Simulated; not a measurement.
All-electron atom: Og in [Rn] 5f14 6d8 7s2 7p6 7d2 (a chosen configuration; the ground configuration is not known).

All-electron calculation, scalar-relativistic Kohn-Sham, BLYP, spin-polarised, spherical densities, finite nucleus; open shells are filled with parallel spins first (spin-orbit coupling, left out, can overturn this in heavy ions); Fermi nuclear charge, rms radius 6.14 fm (estimated from 0.836 A^(1/3) + 0.57 fm). Program: a radial shooting solver on a logarithmic mesh with Libxc functionals.

Energy parts (eV):
total: -1473656.84
kinetic: 2056550.38
electron-nucleus: -4020037.31
Hartree: 510432.72
exchange-correlation: -20602.64

Orbitals (lengths in bohr, moments of r in powers of bohr; r(max) is where P^2 peaks):
orbital,occ.,eigenvalue (eV),r(max),<r>
1s up,1,-222724.6,0.004488,0.008801
1s down,1,-222724.6,0.004488,0.008801
2s up,1,-46648.10,0.03068,0.03707
2s down,1,-46647.96,0.03068,0.03707
2p up,3,-33558.85,0.02960,0.03876
2p down,3,-33558.71,0.02960,0.03876
3s up,1,-12691.19,0.08998,0.09760
3s down,1,-12691.12,0.08998,0.09760
3p up,3,-9226.302,0.1006,0.1092
3p down,3,-9226.234,0.1006,0.1092
3d up,5,-7358.800,0.08393,0.1015
3d down,5,-7358.688,0.08393,0.1015
4s up,1,-3750.340,0.2001,0.2081
4s down,1,-3750.207,0.2001,0.2081
4p up,3,-2632.262,0.2291,0.2385
4p down,3,-2632.150,0.2291,0.2385
4d up,5,-1923.874,0.2324,0.2469
4d down,5,-1923.741,0.2324,0.2469
4f up,7,-1296.628,0.1949,0.2330
4f down,7,-1296.499,0.1949,0.2330
5s up,1,-1050.090,0.3962,0.4067
5s down,1,-1049.809,0.3961,0.4067
5p up,3,-672.3544,0.4617,0.4779
5p down,3,-672.1023,0.4618,0.4779
5d up,5,-408.5660,0.5061,0.5350
5d down,5,-408.3152,0.5062,0.5349
5f up,7,-171.6242,0.5452,0.6104
5f down,7,-171.2620,0.5451,0.6097
6s up,1,-238.4050,0.7666,0.8011
6s down,1,-237.6327,0.7658,0.7998
6p up,3,-127.9045,0.9326,0.9926
6p down,3,-126.5722,0.9310,0.9913
6d up,5,-50.2030,1.134,1.260
6d down,3,-48.7550,1.133,1.264
7s up,1,-38.5090,1.573,1.707
7s down,1,-37.5991,1.579,1.715
7p up,3,-14.0421,2.100,2.383
7p down,3,-13.4974,2.105,2.385
7d up,2,-1.1628,3.689,5.023

The highest occupied level is 7d up at -1.163 eV. The density falls to 0.001 e/bohr^3 at r = 5.34 bohr. Spin moment in Bohr magnetons: 4.

Time and hardware: the run behind this needed 0.5 s of wall time on one thread (processor not recorded).
